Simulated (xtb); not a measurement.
HOSi, charge +1, singlet, from a rough starting geometry (a state made from the parent by changing its charge).

Input for xtb:
```
$ xtb mol.xyz --gfn 2 --chrg 1 --opt vtight --json

# file mol.xyz
3

O      1.47597562    -0.02721564     0.03254062
Si    -0.01078327     0.02398124     0.04235472
H     -1.47006304     0.04704777    -0.05096539
```

Q: Give the total energy at the end of the optimisation at the level xtb with GFN2-xTB.

A: -5.8606 Eh

Q: Give the HOMO-LUMO gap at the level GFN2-xTB.

A: 5.79 eV
